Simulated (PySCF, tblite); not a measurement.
Isomers of C5H5N2O2 (doublet state), one GFN2-xTB conformer each. Single-point energies are computed at B3LYP/pcH-1 (PySCF, gas phase, no added dispersion term), electronic only. GFN2-xTB treats the open shell by occupation alone, and not every SCF solution was tested for stability.

```json
{"SMILES": "CC1=CN=C(OC=O)[N]1", "GFN2-xTB relative energy (kJ/mol)": "29.5"}
{"SMILES": "[CH2]c1cnc(OC=O)[nH]1", "GFN2-xTB relative energy (kJ/mol)": "0.0"}
{"SMILES": "[CH2]n1ccnc1C(=O)O", "GFN2-xTB relative energy (kJ/mol)": "21.3"}
```

Conformers: `[CH3:1][C:2]1=[CH:3][N:4]=[C:5]([O:6][CH:7]=[O:8])[N:9]1` (doublet state) with N4–C5–O6–C7 -172°, C5–O6–C7–O8 3°; `[CH2:1][c:2]1[cH:3][n:4][c:5]([O:6][CH:7]=[O:8])[nH:9]1` (doublet state) with H–C1–C2–C3 180° and 0°, N4–C5–O6–C7 180°, C5–O6–C7–O8 0°; `[CH2:1][n:2]1[cH:3][cH:4][n:5][c:6]1[C:7](=[O:8])[OH:9]` (doublet state) with H–C1–N2–C3 0° and 180°, N5–C6–C7–O8 0°, C6–C7–O9–H 180°.

Question: What does B3LYP/pcH-1 give for the same structures?

Answer: 
```
               SMILES  B3LYP/pcH-1 E (Eh)  B3LYP/pcH-1 (kJ/mol)  GFN2-xTB (kJ/mol)  point group
[CH2]c1cnc(OC=O)[nH]1          -453.47239                   0.0                0.0           Cs
   [CH2]n1ccnc1C(=O)O          -453.46739                  13.1               21.3           Cs
   CC1=CN=C(OC=O)[N]1          -453.46159                  28.4               29.5           C1
```

Both levels put the same isomer lowest; measured from each level's own lowest isomer, the values differ by up to 8.2 kJ/mol ([CH2]n1ccnc1C(=O)O: 21.3 against 13.1). Neighbours under 21 kJ/mol apart ([CH2]c1cnc(OC=O)[nH]1 and [CH2]n1ccnc1C(=O)O; [CH2]n1ccnc1C(=O)O and CC1=CN=C(OC=O)[N]1) can change places with a better method, another conformer or zero-point energy.

Question: What happens when harmonic zero-point energies from GFN2-xTB frequencies are added?

Answer: 
| SMILES | ZPE (kJ/mol) | electronic (kJ/mol) | with ZPE (kJ/mol) |
| --- | --- | --- | --- |
| [CH2]c1cnc(OC=O)[nH]1 | 252.8 | 0.0 | 0.0 |
| [CH2]n1ccnc1C(=O)O | 253.4 | 13.1 | 13.8 |
| CC1=CN=C(OC=O)[N]1 | 251.4 | 28.4 | 27.0 |

The zero-point energies span 2.0 kJ/mol. The order is unchanged.

Question: As an exercise, what shares would exp(−E/RT) give at 1000 K from these electronic energies alone (no entropy, no degeneracies)?

Answer: RT = 8.314 kJ/mol: [CH2]c1cnc(OC=O)[nH]1 80.7 %, [CH2]n1ccnc1C(=O)O 16.6 %, CC1=CN=C(OC=O)[N]1 2.7 %.

Wall time of the runs with 14 atoms in the input: PySCF (3 runs), 56 to 76 s each. They ran on one thread of Arm Neoverse V1 or Arm Neoverse V2. The hosts were shared, so the times are rough.
